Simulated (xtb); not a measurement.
Someone meant to run GFN2-xTB with ALPB(water) (xtb) on IK, charge +1, doublet, geometry from GFN2-xTB (such geometries of metal compounds can be far from the true shape) (a state made from the parent by changing its charge; the spin is typed, not shown lowest).

The xtb input:
```
$ xtb mol.xyz --gfn 2 --chrg 1 --uhf 1 --alpb ch2cll2 --json

# file mol.xyz
2

K     -0.00000000    -0.00000000    -2.72907542
I      0.00000000     0.00000000     0.97834779
```

It wrote (shortened):

```
   ID    Z sym.   atoms
    1   19 K      1
    2   53 I      2

           -------------------------------------------------
          |                Calculation Setup                |
           -------------------------------------------------

########################################################################
[ERROR] Program stopped due to fatal error
-2- Could not setup defaults
-1- solv_model_loadInternalParam: solvent: 'ch2cll2' is not parametrized
########################################################################
```

Task: Diagnose this run.

Result: The solvent name is misspelt. The program stops before any SCF cycle: `-1- solv_model_loadInternalParam: solvent: 'ch2cll2' is not parametrized`. Mend: a solvent from the ALPB list, here the intended water.
```diff
-$ xtb mol.xyz --gfn 2 --chrg 1 --uhf 1 --alpb ch2cll2 --json
+$ xtb mol.xyz --gfn 2 --chrg 1 --uhf 1 --alpb water --json
```
The mended run converges to -3.69416 Eh.
